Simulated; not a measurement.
Reactions of ClFSn (`[F][Sn][Cl]`).

Computed with an electronic-structure code on PBE0-D4/def2-TZVP structures; ΔE is electronic, products minus reactants. CBS: MP2 limit from def2 TZ/QZ plus the TZ coupled-cluster correction, frozen cores. This one scheme is used for every species. Elements past krypton have def2 core potentials. For Ga, Sn outer-core shells are correlated without core-valence functions, which leaves a few kJ/mol of doubt a bond. Scalar relativity is left out up to krypton. Each species was taken in one conformer, which may not be the lowest.

(1) Order these by ΔE at CCSD(T)/CBS, lowest first. (Best estimate.)
A. `[F][Sn][Cl]` + `C[CH](C)[Ga]([OH])[SH]` → `C[CH](C)[Sn][Cl]` + `[OH][Ga]([F])[SH]`
B. `[F][Sn][Cl]` + `CCB(C)[SiH3]` → `C[CH2][Sn][Cl]` + `CB(F)[SiH3]`
C. `[F][Sn][Cl]` + `CC(C)C(C)Cl` → `C[CH](C)[Sn][F]` + `CC(Cl)Cl`
D. `[F][Sn][Cl]` + `O[SiH3]` → `[SiH3][O][Sn][Cl]` + H–F
E. `[F][Sn][Cl]` + `CC1=CC(C)=[O+][Sn-]([OH])[O]1` → `CC1=CC(C)=[O+][Sn-]([Cl])[O]1` + `[OH][Sn][F]`

Largest T1 diagnostic: 0.018, for `[OH][Sn][F]`.

Results:

(1) E (-0.16 eV), B (-0.02 eV), D (+0.08 eV), A (+0.49 eV), C (+2.27 eV).

Wall times of runs on species here: PBE0-D4/def2-TZVP vibrational analysis (10 runs), 1.2 s to 3.4 min each. They ran on 2 to 8 threads of Arm Neoverse V1 or Arm Neoverse V2 (where recorded). Some shared hosts; development build.
